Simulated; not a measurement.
The numbers below are computed, except where a source is named.
Ionisation of neutral protactinium, [Rn] 5f2 6d1 7s2, to [Rn] 5f2 7s2 as the strength of local exchange is varied. Code: a radial shooting solver on a logarithmic mesh with Libxc functionals. Model: scalar-relativistic Kohn-Sham, Slater X-alpha exchange (alpha = 2/3 is LDA exchange), no correlation, spin-polarised, spherical densities, point nucleus; open shells are filled with parallel spins first (spin-orbit coupling, left out, can overturn this in heavy ions).

| alpha | E(Pa) (hartree) | exchange (hartree) | IE (eV) | -e of the level emptied (eV) | <r> of it (bohr) |
|---|---|---|---|---|---|
| 0.558 | -27110.5728 | -366.8290 | 4.082 | 1.370 (6d) | 3.543 |
| 0.667 | -27182.8876 | -439.6823 | 4.876 | 2.009 (6d) | 3.336 |
| 0.856 | -27308.7438 | -566.9167 | 6.434 | 3.349 (6d) | 3.053 |
| 0.955 | -27374.9035 | -634.0242 | 7.330 | 4.147 (6d) | 2.934 |
| 0.978 | -27390.2970 | -649.6601 | 7.546 | 4.342 (6d) | 2.908 |
| 1.017 | -27416.4190 | -676.2123 | 7.918 | 4.678 (6d) | 2.867 |

NIST Atomic Spectra Database: 5.9 +/- 0.12 eV (semi-empirical). The Delta-SCF value meets it near alpha = 0.79. Open shells are spherical and high-spin; term and fine-structure splittings are not resolved. Spin-orbit splitting is averaged out at the scalar-relativistic level.

Run times: 12 timed runs behind this took 0.39 to 0.48 s of wall time each (median 0.4 s), on one thread (processor not recorded).
